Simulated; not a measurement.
Born–Oppenheimer molecular dynamics of FGeH₃ (5 atoms, charge 0, multiplicity 1). It starts from a rough guess of a transition structure, not a stationary point.

Method: UKS PBE0/def2-SVP.

```
ensemble                      : NVE (velocity Verlet)
time step                     : 0.5 fs
steps asked                   : 150
starting velocities drawn for : 300 K
seed                          : 278173
```

Frames 0.5 fs apart, positions in Å.

Velocities at 50 fs (Å/ps):

```
Ge -2.64 -0.42 -0.24
H -36.73 11.39 82.89
F 11.53 1.76 -4.16
H 8.24 16.41 -26.88
H 1.09 -30.52 39.56
```

```xyz
5
Properties=species:S:1:pos:R:3 time_fs=50 energy_less_start_eV=-0.687 T=2063
Ge -0.935 -0.602 -0.276
H 0.976 -0.516 -1.266
F 1.566 -0.119 -0.673
H -1.143 0.967 -0.455
H -1.380 -0.614 1.234
5
Properties=species:S:1:pos:R:3 time_fs=50.5 energy_less_start_eV=-0.649 T=1969
Ge -0.936 -0.603 -0.276
H 0.958 -0.511 -1.226
F 1.571 -0.118 -0.675
H -1.139 0.975 -0.468
H -1.379 -0.629 1.254
5
Properties=species:S:1:pos:R:3 time_fs=51 energy_less_start_eV=-0.603 T=1853
Ge -0.938 -0.603 -0.276
H 0.938 -0.508 -1.188
F 1.577 -0.117 -0.677
H -1.135 0.983 -0.481
H -1.378 -0.644 1.274
5
Properties=species:S:1:pos:R:3 time_fs=51.5 energy_less_start_eV=-0.561 T=1743
Ge -0.939 -0.603 -0.276
H 0.916 -0.507 -1.154
F 1.583 -0.116 -0.679
H -1.132 0.990 -0.493
H -1.377 -0.659 1.292
5
Properties=species:S:1:pos:R:3 time_fs=52 energy_less_start_eV=-0.524 T=1646
Ge -0.941 -0.603 -0.276
H 0.892 -0.509 -1.123
F 1.589 -0.114 -0.680
H -1.129 0.996 -0.505
H -1.375 -0.673 1.310
5
Properties=species:S:1:pos:R:3 time_fs=52.5 energy_less_start_eV=-0.485 T=1547
Ge -0.942 -0.603 -0.276
H 0.867 -0.513 -1.095
F 1.596 -0.113 -0.682
H -1.126 1.000 -0.516
H -1.373 -0.687 1.325
5
Properties=species:S:1:pos:R:3 time_fs=53 energy_less_start_eV=-0.439 T=1427
Ge -0.943 -0.604 -0.276
H 0.841 -0.519 -1.070
F 1.602 -0.112 -0.683
H -1.123 1.003 -0.526
H -1.370 -0.700 1.338
5
Properties=species:S:1:pos:R:3 time_fs=53.5 energy_less_start_eV=-0.383 T=1284
Ge -0.945 -0.604 -0.276
H 0.818 -0.526 -1.046
F 1.609 -0.110 -0.685
H -1.121 1.005 -0.535
H -1.367 -0.712 1.349
5
Properties=species:S:1:pos:R:3 time_fs=54 energy_less_start_eV=-0.322 T=1127
Ge -0.946 -0.604 -0.276
H 0.797 -0.532 -1.023
F 1.615 -0.109 -0.686
H -1.120 1.005 -0.542
H -1.363 -0.724 1.356
5
Properties=species:S:1:pos:R:3 time_fs=54.5 energy_less_start_eV=-0.264 T=978
Ge -0.948 -0.604 -0.276
H 0.780 -0.539 -1.001
F 1.621 -0.108 -0.688
H -1.119 1.004 -0.549
H -1.359 -0.735 1.361
5
Properties=species:S:1:pos:R:3 time_fs=55 energy_less_start_eV=-0.217 T=858
Ge -0.949 -0.604 -0.276
H 0.769 -0.545 -0.979
F 1.627 -0.106 -0.689
H -1.118 1.000 -0.555
H -1.354 -0.744 1.362
5
Properties=species:S:1:pos:R:3 time_fs=55.5 energy_less_start_eV=-0.187 T=781
Ge -0.951 -0.604 -0.276
H 0.763 -0.550 -0.958
F 1.633 -0.105 -0.690
H -1.119 0.995 -0.559
H -1.348 -0.753 1.360
```

Of the whole run (75 fs, mean temperature of the second half 1554 K): The conserved energy stayed within 0.81 meV per atom of its start (net change -0.22 meV per atom), so the integration is sound. The kinetic energy rose, since the run started high on the potential surface and went downhill. It ends in pieces (FH + GeH2), so much of that is their flight and rotation, not heat. A run of 0.075 ps of so small a system gives no equilibrium averages. The orbitals were unrestricted but ended closed-shell.

The run took 6.1 min on 1 thread of Intel(R) Xeon(R) Platinum 8259CL CPU @ 2.50GHz (Skylake/Cascade Lake) (shared host), peak memory 0.17 GiB.
